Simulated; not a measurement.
CH7FOSi2 (`C[SiH2][SiH](O)F`). The species carries charge 0 and has multiplicity 1.

```xyz
12

C     0.656   -0.430   -1.747
Si   -0.021    0.917   -0.633
Si   -0.260    0.139    1.560
O    -1.142   -1.240    1.472
F     1.189   -0.189    2.173
H     1.644   -0.748   -1.407
H     0.745   -0.075   -2.776
H    -0.004   -1.299   -1.736
H    -1.358    1.378   -1.104
H     0.882    2.103   -0.617
H    -0.877    1.085    2.531
H    -1.455   -1.641    2.285
```

Problem. List the harmonic frequencies (cm⁻¹, unscaled) at PBE0-D4/def2-TZVP. (An estimate is asked.)

Solution. The calculation gave: 37, 99, 127, 176, 241, 271, 354, 416, 442, 610, 671, 716, 750, 823, 841, 865, 886, 912, 935, 956, 1276, 1451, 1453, 2188, 2206, 2207, 3056, 3143, 3146, 3912.

Problem. Is this a minimum?

Solution. Yes, all 30 modes are real.

Problem. Give the ideal-gas thermochemistry at 298.15 K and 1 bar (rigid rotor, harmonic oscillator; point group C1, symmetry number 1).

Solution. Zero-point energy 210.3 kJ/mol; H(298) − E = 235.1 kJ/mol; entropy 379.1 J/(mol·K), of which translation 167.5, rotation 115.6, vibration 95.9; G(298) − E = 122.1 kJ/mol. Modes under 100 cm⁻¹ are hindered rotations or soft bends, so the harmonic entropy is rough.

Problem. Rotational constants (cm⁻¹)?

Solution. 0.1442, 0.0592, 0.05511.

Wall times of runs on this molecule (12 atoms): PBE0-D4/def2-TZVP relaxation, 51 s; PBE0-D4/def2-TZVP vibrational analysis, 4.6 min. They ran on 4 threads of Arm Neoverse N1. The hosts were shared with other jobs. The program was a development build.
